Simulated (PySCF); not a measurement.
PySCF input file for Al(H)2(Cl)(MeCN) (C₂H₅AlClN), SMILES C(#N)C.[AlH2][Cl] (of its parts, which are bonded in the computed structure), neutral, multiplicity 1, ωB97X/def2-TZVP. The structure is a stationary point at B3LYP-D3(BJ)/def2-SVP. The structure was generated by enumeration; whether it is a known compound was not checked.

```python
import numpy as np
from pyscf import gto, scf, dft, lo
from pyscf.data import radii
from pyscf.prop.polarizability import rks as pol

mol = gto.M(
    atom='''
    Al    1.05974281   -1.00920332   -0.09442611
    H     1.56682277   -1.45864178    1.34098207
    H     2.08833372   -0.66721027   -1.25398097
    Cl   -0.80259604   -1.88608520   -0.73612229
    C    -0.62499889    3.20832656    0.85170252
    C    -0.06170023    1.90122880    0.56703434
    N     0.37776957    0.86075925    0.33856409
    H    -1.71244990    3.18428034    0.68425896
    H    -0.17338161    3.96161015    0.18883453
    H    -0.42604096    3.48040646    1.89915418
    ''',
    basis='def2-TZVP',
    charge=0,
    spin=0,
    max_memory=1600,
    verbose=4,
)
mf = dft.RKS(mol, xc='wb97x').density_fit(auxbasis='def2-universal-jkfit')
mf.grids.level = 3
mf.conv_tol = 1e-10
mf.max_cycle = 100
mf.kernel()
mf.analyze()

dm = mf.make_rdm1()
dma, dmb = (dm[0], dm[1]) if dm.ndim == 3 else (dm / 2, dm / 2)
S, Zs, sl = mol.intor('int1e_ovlp'), mol.atom_charges(), mol.aoslice_by_atom()[:, 2:]
def atom_sum(d, blocks=sl):
    return np.array([d[p0:p1].sum() for p0, p1 in blocks])
pop = {'Mulliken': (atom_sum(np.diag(dma @ S)), atom_sum(np.diag(dmb @ S)))}
for name, c in (('lowdin', lo.orth_ao(mol, 'lowdin', pre_orth_ao=None)), ('meta_lowdin', lo.orth_ao(mol, 'meta_lowdin'))):
    c = S @ c
    pop[name] = (atom_sum(np.diag(c.T @ dma @ c)), atom_sum(np.diag(c.T @ dmb @ c)))
orbo = mf.mo_coeff[:, mf.mo_occ > 0]
c = S @ lo.vec_lowdin(lo.iao.iao(mol, orbo), S)
ref = lo.iao.reference_mol(mol).aoslice_by_atom()[:, 2:]
pop['IAO'] = (atom_sum(np.diag(c.T @ dma @ c), ref), atom_sum(np.diag(c.T @ dmb @ c), ref))
for name, (a, b) in pop.items():
    print(name, 'charges', (Zs - a - b).round(4), 'spin', (a - b).round(4))
PS, RS = (dma + dmb) @ S, (dma - dmb) @ S
mayer = np.array([[(PS[a:b, c:d] * PS[c:d, a:b].T + RS[a:b, c:d] * RS[c:d, a:b].T).sum() for c, d in sl] for a, b in sl])
c = S @ lo.orth_ao(mol, 'lowdin', pre_orth_ao=None)
wa, wb = c.T @ dma @ c, c.T @ dmb @ c
wiberg = np.array([[2 * (wa[a:b, e:f]**2 + wb[a:b, e:f]**2).sum() for e, f in sl] for a, b in sl])
for i in range(mol.natm):
    for j in range(i):
        if max(mayer[i, j], wiberg[i, j]) > 0.1:
            print(f'bond order {mol.atom_symbol(j)}{j + 1}-{mol.atom_symbol(i)}{i + 1}: Mayer {mayer[i, j]:.3f}, Wiberg (Lowdin) {wiberg[i, j]:.3f}')
# multipoles about the centre of nuclear charge
Zn = np.array([gto.charge(mol.atom_pure_symbol(i)) for i in range(mol.natm)])
O = Zn @ mol.atom_coords() / Zn.sum()
R = mol.atom_coords() - O
with mol.with_common_orig(O):
    r, rr = mol.intor('int1e_r'), mol.intor('int1e_rr').reshape(3, 3, mol.nao, mol.nao)
dip = (Zs @ R - np.einsum('xij,ij->x', r, dma + dmb)) * 2.541746473
q2 = np.einsum('a,ax,ay->xy', Zs, R, R) - np.einsum('xyij,ij->xy', rr, dma + dmb)
quad = (1.5 * q2 - 0.5 * np.trace(q2) * np.eye(3)) * 1.3450342
print('dipole / D', dip.round(4), 'traceless quadrupole (Buckingham) / D A', quad.round(4))
# charges fitted to the electrostatic potential on shells of 1.4 to 2.0 van der Waals radii
rv = radii.VDW[Zn]
leb = dft.LebedevGrid.MakeAngularGrid(50)[:, :3]
pts = np.vstack([p for s in (1.4, 1.6, 1.8, 2.0) for i in range(mol.natm) for p in [mol.atom_coord(i) + s * rv[i] * leb]
                 for p in [p[(np.linalg.norm(p[:, None] - mol.atom_coords(), axis=2) >= s * rv - 1e-6).all(1)]]])
A = 1 / np.linalg.norm(pts[:, None] - mol.atom_coords(), axis=2)
V = A @ Zs - np.hstack([np.einsum('gij,ij->g', mol.intor('int1e_grids', grids=p), dma + dmb) for p in np.array_split(pts, 40)])
n = mol.natm
esp = np.linalg.solve(np.block([[A.T @ A, np.ones((n, 1))], [np.ones((1, n)), np.zeros((1, 1))]]), np.r_[A.T @ V, mol.charge])[:n]
print('ESP charges', esp.round(4))
p = pol.Polarizability(mf)
p.max_cycle_cphf = 60
try:
    alpha = p.polarizability()
except RuntimeError as err:
    print('polarisability failed:', err)
```

Program output:

```
PySCF version 2.14.0

[INPUT] verbose = 4
[INPUT] num. atoms = 10
[INPUT] num. electrons = 54
[INPUT] charge = 0
[INPUT] spin (= nelec alpha-beta = 2S) = 0
[INPUT] symmetry False subgroup None
[INPUT] Mole.unit = angstrom
[INPUT] Symbol           X                Y                Z      unit          X                Y                Z       unit  Magmom
[INPUT]  1 Al     1.059742810000  -1.009203320000  -0.094426110000 AA    2.002623673377  -1.907117878802  -0.178439486908 Bohr   0.0
[INPUT]  2 H      1.566822770000  -1.458641780000   1.340982070000 AA    2.960865921032  -2.756433478048   2.534088850252 Bohr   0.0
[INPUT]  3 H      2.088333720000  -0.667210270000  -1.253980970000 AA    3.946378787494  -1.260844677797  -2.369680598716 Bohr   0.0
[INPUT]  4 Cl    -0.802596040000  -1.886085200000  -0.736122290000 AA   -1.516686704260  -3.564184475596  -1.391069522288 Bohr   0.0
[INPUT]  5 C     -0.624998890000   3.208326560000   0.851702520000 AA   -1.181076730257   6.062858516568   1.609484502402 Bohr   0.0
[INPUT]  6 C     -0.061700230000   1.901228800000   0.567034340000 AA   -0.116596536523   3.592801732135   1.071539605824 Bohr   0.0
[INPUT]  7 N      0.377769570000   0.860759250000   0.338564090000 AA    0.713881025495   1.626599241686   0.639793405713 Bohr   0.0
[INPUT]  8 H     -1.712449900000   3.184280340000   0.684258960000 AA   -3.236061313039   6.017417746437   1.293062032680 Bohr   0.0
[INPUT]  9 H     -0.173381610000   3.961610150000   0.188834530000 AA   -0.327643757936   7.486358195797   0.356845544561 Bohr   0.0
[INPUT] 10 H     -0.426040960000   3.480406460000   1.899154180000 AA   -0.805100732247   6.577015011567   3.588881268523 Bohr   0.0

nuclear repulsion = 230.821470974064
number of shells = 79
number of NR pGTOs = 304
number of NR cGTOs = 197
basis = def2-TZVP
ecp = {}


******** <class 'pyscf.df.df_jk.DFRKS'> ********
method = DFRKS
initial guess = minao
damping factor = 0
level_shift factor = 0
DIIS = <class 'pyscf.scf.diis.CDIIS'>
diis_start_cycle = 1
diis_space = 8
diis_damp = 0
SCF conv_tol = 1e-10
SCF conv_tol_grad = None
SCF max_cycles = 100
direct_scf = False
XC library pyscf.dft.libxc version 7.1.2
    S. Lehtola, C. Steigemann, M. J. T. Oliveira, and M. A. L. Marques,  SoftwareX 7, 1–5 (2018)
XC functionals = wb97x
    J.-D. Chai and M. Head-Gordon,  J. Chem. Phys. 128, 084106 (2008)
radial grids:
    Treutler-Ahlrichs [JCP 102, 346 (1995); DOI:10.1063/1.469408] (M4) radial grids

becke partition: Becke, JCP 88, 2547 (1988); DOI:10.1063/1.454033
pruning grids: <function nwchem_prune>
grids dens level: 3
symmetrized grids: False
atomic radii adjust function: <function treutler_atomic_radii_adjust>
small_rho_cutoff = 0
Set gradient conv threshold to 1e-05
Initial guess from minao.
tot grids = 129240
******** <class 'pyscf.df.df.DF'> ********
auxbasis = def2-universal-jkfit
Create RSH-DF object <pyscf.df.df.DF object> for omega=0.3
******** <class 'pyscf.df.df.DF'> ********
auxbasis = auxmol.basis = def2-universal-jkfit
init E= -836.888883607417
  HOMO = -0.330150358437372  LUMO = -0.00313240287735495  gap/eV = 8.89861
cycle= 1 E= -836.618551645596  delta_E= 0.27  |g|= 0.509  |ddm|= 2.35
  HOMO = -0.30555758832582  LUMO = 0.00674792318804799  gap/eV = 8.49827
cycle= 2 E= -836.610656002949  delta_E= 0.0079  |g|= 0.674  |ddm|= 0.712
  HOMO = -0.342979752909268  LUMO = 0.0235237417865853  gap/eV = 9.97307
cycle= 3 E= -836.697287422588  delta_E= -0.0866  |g|= 0.0851  |ddm|= 0.321
  HOMO = -0.353284677150057  LUMO = 0.0403102918620062  gap/eV = 10.71026
cycle= 4 E= -836.698841926745  delta_E= -0.00155  |g|= 0.0407  |ddm|= 0.0983
  HOMO = -0.355447975360235  LUMO = 0.0405198372793056  gap/eV = 10.77483
cycle= 5 E= -836.69917881211  delta_E= -0.000337  |g|= 0.0042  |ddm|= 0.0354
  HOMO = -0.355431513043708  LUMO = 0.0404711796418669  gap/eV = 10.77306
cycle= 6 E= -836.699187688032  delta_E= -8.88e-06  |g|= 0.000782  |ddm|= 0.00996
  HOMO = -0.355406528956154  LUMO = 0.0404942138854157  gap/eV = 10.77301
cycle= 7 E= -836.699188064813  delta_E= -3.77e-07  |g|= 0.000239  |ddm|= 0.00212
  HOMO = -0.355413134464933  LUMO = 0.0404589034090403  gap/eV = 10.77223
cycle= 8 E= -836.69918808553  delta_E= -2.07e-08  |g|= 7.7e-05  |ddm|= 0.000387
  HOMO = -0.355419571764191  LUMO = 0.0404692170430719  gap/eV = 10.77268
cycle= 9 E= -836.699188088122  delta_E= -2.59e-09  |g|= 1.43e-05  |ddm|= 0.000124
  HOMO = -0.355419747353914  LUMO = 0.0404693303586545  gap/eV = 10.77269
cycle= 10 E= -836.699188088263  delta_E= -1.41e-10  |g|= 5.24e-06  |ddm|= 3.5e-05
  HOMO = -0.355419893361621  LUMO = 0.0404692297327084  gap/eV = 10.77269
cycle= 11 E= -836.699188088277  delta_E= -1.46e-11  |g|= 1.73e-06  |ddm|= 8.53e-06
  HOMO = -0.355420008719724  LUMO = 0.0404695166807282  gap/eV = 10.77270
Extra cycle  E= -836.699188088277  delta_E=    0  |g|= 1.78e-06  |ddm|= 2.7e-06
converged SCF energy = -836.699188088277
**** SCF Summaries ****
Total Energy =                        -836.699188088277083
[...]
pop of  0 Al 3dx2-y2      0.00680
pop of  0 Al 4dxy         0.00102
pop of  0 Al 4dyz         0.00049
pop of  0 Al 4dz^2        0.00073
pop of  0 Al 4dxz         0.00095
pop of  0 Al 4dx2-y2      0.00083
pop of  0 Al 4f-3         0.00035
pop of  0 Al 4f-2         0.00051
pop of  0 Al 4f-1         0.00021
pop of  0 Al 4f+0         0.00026
pop of  0 Al 4f+1         0.00074
pop of  0 Al 4f+2         0.00055
pop of  0 Al 4f+3         0.00038
pop of  1 H 1s            1.17820
pop of  1 H 2s            0.00060
pop of  1 H 3s            0.00123
pop of  1 H 2px           0.00037
pop of  1 H 2py           0.00040
pop of  1 H 2pz           0.00278
pop of  2 H 1s            1.17821
pop of  2 H 2s            0.00060
pop of  2 H 3s            0.00123
pop of  2 H 2px           0.00141
pop of  2 H 2py           0.00014
pop of  2 H 2pz           0.00200
pop of  3 Cl 1s           1.99999
pop of  3 Cl 2s           1.99974
pop of  3 Cl 3s           1.83100
pop of  3 Cl 4s           0.00054
pop of  3 Cl 5s           0.00017
pop of  3 Cl 2px          1.99992
pop of  3 Cl 2py          1.99993
pop of  3 Cl 2pz          1.99993
pop of  3 Cl 3px          1.76311
pop of  3 Cl 3py          1.89058
pop of  3 Cl 3pz          1.91841
pop of  3 Cl 4px          0.00076
pop of  3 Cl 4py          0.00060
pop of  3 Cl 4pz          0.00186
pop of  3 Cl 5px          0.00044
pop of  3 Cl 5py          0.00019
pop of  3 Cl 5pz          0.00014
pop of  3 Cl 6px          0.00006
pop of  3 Cl 6py          0.00006
pop of  3 Cl 6pz          0.00014
pop of  3 Cl 3dxy         0.00435
pop of  3 Cl 3dyz         0.00101
pop of  3 Cl 3dz^2        0.00185
pop of  3 Cl 3dxz         0.00286
pop of  3 Cl 3dx2-y2      0.00365
pop of  3 Cl 4dxy         0.00037
pop of  3 Cl 4dyz         0.00011
pop of  3 Cl 4dz^2        0.00021
pop of  3 Cl 4dxz         0.00030
pop of  3 Cl 4dx2-y2      0.00029
pop of  3 Cl 4f-3         0.00030
pop of  3 Cl 4f-2         0.00016
pop of  3 Cl 4f-1         0.00004
pop of  3 Cl 4f+0         0.00013
pop of  3 Cl 4f+1         0.00014
pop of  3 Cl 4f+2         0.00011
pop of  3 Cl 4f+3         0.00016
pop of  4 C 1s            1.99990
pop of  4 C 2s            1.00845
pop of  4 C 3s            0.00272
pop of  4 C 4s            0.00187
pop of  4 C 5s            0.00013
pop of  4 C 2px           1.13985
pop of  4 C 2py           1.01638
pop of  4 C 2pz           1.15967
pop of  4 C 3px           0.00343
pop of  4 C 3py           0.00505
pop of  4 C 3pz           0.00324
pop of  4 C 4px           0.00075
pop of  4 C 4py           0.00128
pop of  4 C 4pz           0.00066
pop of  4 C 3dxy          0.00128
pop of  4 C 3dyz          0.00070
pop of  4 C 3dz^2         0.00180
pop of  4 C 3dxz          0.00112
pop of  4 C 3dx2-y2       0.00139
pop of  4 C 4dxy          0.00009
pop of  4 C 4dyz          0.00022
pop of  4 C 4dz^2         0.00012
pop of  4 C 4dxz          0.00001
pop of  4 C 4dx2-y2       0.00020
pop of  4 C 4f-3          0.00007
pop of  4 C 4f-2          0.00006
pop of  4 C 4f-1          0.00045
pop of  4 C 4f+0          0.00065
pop of  4 C 4f+1          0.00027
pop of  4 C 4f+2          0.00005
pop of  4 C 4f+3          0.00086
pop of  5 C 1s            1.99990
pop of  5 C 2s            0.94300
pop of  5 C 3s            0.00737
pop of  5 C 4s            0.00085
pop of  5 C 5s            0.00029
pop of  5 C 2px           0.89055
pop of  5 C 2py           1.00406
pop of  5 C 2pz           0.87909
pop of  5 C 3px           0.00384
pop of  5 C 3py           0.00732
pop of  5 C 3pz           0.00325
pop of  5 C 4px           0.00038
pop of  5 C 4py           0.00093
pop of  5 C 4pz           0.00029
pop of  5 C 3dxy          0.00178
pop of  5 C 3dyz          0.00162
pop of  5 C 3dz^2         0.00082
pop of  5 C 3dxz          0.00028
pop of  5 C 3dx2-y2       0.00196
pop of  5 C 4dxy          0.00030
pop of  5 C 4dyz          0.00034
pop of  5 C 4dz^2         0.00008
pop of  5 C 4dxz          0.00011
pop of  5 C 4dx2-y2       0.00027
pop of  5 C 4f-3          0.00085
pop of  5 C 4f-2          0.00047
pop of  5 C 4f-1          0.00088
pop of  5 C 4f+0          0.00044
pop of  5 C 4f+1          0.00019
pop of  5 C 4f+2          0.00045
pop of  5 C 4f+3          0.00179
pop of  6 N 1s            1.99993
pop of  6 N 2s            1.38962
pop of  6 N 3s            0.00816
pop of  6 N 4s            0.00072
pop of  6 N 5s            0.00022
pop of  6 N 2px           1.19382
pop of  6 N 2py           1.34684
pop of  6 N 2pz           1.16669
pop of  6 N 3px           0.00112
pop of  6 N 3py           0.00227
pop of  6 N 3pz           0.00066
pop of  6 N 4px           0.00022
pop of  6 N 4py           0.00071
pop of  6 N 4pz           0.00014
pop of  6 N 3dxy          0.00317
pop of  6 N 3dyz          0.00189
pop of  6 N 3dz^2         0.00138
pop of  6 N 3dxz          0.00052
pop of  6 N 3dx2-y2       0.00293
pop of  6 N 4dxy          0.00018
pop of  6 N 4dyz          0.00011
pop of  6 N 4dz^2         0.00009
pop of  6 N 4dxz          0.00005
pop of  6 N 4dx2-y2       0.00018
pop of  6 N 4f-3          0.00036
pop of  6 N 4f-2          0.00019
pop of  6 N 4f-1          0.00036
pop of  6 N 4f+0          0.00019
pop of  6 N 4f+1          0.00007
pop of  6 N 4f+2          0.00020
pop of  6 N 4f+3          0.00072
pop of  7 H 1s            0.81462
pop of  7 H 2s            0.00589
pop of  7 H 3s            0.00285
pop of  7 H 2px           0.00085
pop of  7 H 2py           0.00003
pop of  7 H 2pz           0.00002
pop of  8 H 1s            0.81703
pop of  8 H 2s            0.00580
pop of  8 H 3s            0.00281
pop of  8 H 2px           0.00010
pop of  8 H 2py           0.00054
pop of  8 H 2pz           0.00026
pop of  9 H 1s            0.81711
pop of  9 H 2s            0.00580
pop of  9 H 3s            0.00281
pop of  9 H 2px           0.00002
pop of  9 H 2py           0.00014
pop of  9 H 2pz           0.00075
 [note: PySCF takes these on meta-Lowdin orbitals]
 ** Mulliken atomic charges  **
charge of    0Al =      0.49841
charge of    1H =     -0.18358
charge of    2H =     -0.18359
charge of    3Cl =     -0.42361
charge of    4C =     -0.35273
charge of    5C =      0.24623
charge of    6N =     -0.12370
charge of    7H =      0.17574
charge of    8H =      0.17345
charge of    9H =      0.17337
Dipole moment(X, Y, Z, Debye): -1.60272,  8.73330,  2.33888
Mulliken charges [ 0.3669 -0.167  -0.167  -0.3581 -0.2369  0.0768 -0.0741  0.1891  0.1852
  0.1851] spin [0. 0. 0. 0. 0. 0. 0. 0. 0. 0.]
lowdin charges [-0.3583 -0.1298 -0.1298  0.1683 -0.2367 -0.0559  0.2504  0.1651  0.1634
  0.1633] spin [0. 0. 0. 0. 0. 0. 0. 0. 0. 0.]
meta_lowdin charges [ 0.4984 -0.1836 -0.1836 -0.4236 -0.3527  0.2462 -0.1237  0.1757  0.1734
  0.1734] spin [0. 0. 0. 0. 0. 0. 0. 0. 0. 0.]
IAO charges [ 0.6778 -0.2497 -0.2498 -0.4464 -0.4537  0.2783 -0.1726  0.2071  0.2046
  0.2045] spin [0. 0. 0. 0. 0. 0. 0. 0. 0. 0.]
bond order Al1-H2: Mayer 0.942, Wiberg (Lowdin) 0.942
bond order Al1-H3: Mayer 0.942, Wiberg (Lowdin) 0.942
bond order Al1-Cl4: Mayer 1.051, Wiberg (Lowdin) 1.842
bond order Al1-C6: Mayer 0.007, Wiberg (Lowdin) 0.189
bond order C5-C6: Mayer 0.872, Wiberg (Lowdin) 1.385
bond order Al1-N7: Mayer 0.497, Wiberg (Lowdin) 0.773
bond order C5-N7: Mayer 0.043, Wiberg (Lowdin) 0.218
bond order C6-N7: Mayer 2.698, Wiberg (Lowdin) 3.017
bond order C5-H8: Mayer 0.950, Wiberg (Lowdin) 0.863
bond order C6-H8: Mayer -0.009, Wiberg (Lowdin) 0.107
bond order C5-H9: Mayer 0.951, Wiberg (Lowdin) 0.864
bond order C6-H9: Mayer -0.008, Wiberg (Lowdin) 0.106
bond order C5-H10: Mayer 0.951, Wiberg (Lowdin) 0.864
bond order C6-H10: Mayer -0.008, Wiberg (Lowdin) 0.106
dipole / D [-1.6027  8.7333  2.3389] traceless quadrupole (Buckingham) / D A [[-9.8059 -7.0036 -2.2344]
 [-7.0036 17.5047  6.7638]
 [-2.2344  6.7638 -7.6988]]
ESP charges [ 0.6592 -0.2665 -0.2685 -0.3786 -0.6799  0.5582 -0.3724  0.2511  0.2491
  0.2481]
Isotropic polarizability 67.8240877135
Polarizability anisotropy 20.8136207446
```

The run converged. The polarizabilities are in bohr³. The anisotropy that PySCF prints uses only the diagonal elements of the tensor in the input axes; it leaves out the off-diagonal ones (here xy −5.25, xz 0.14, yz 6.67 bohr³), so it is smaller than the true, rotation-invariant anisotropy.
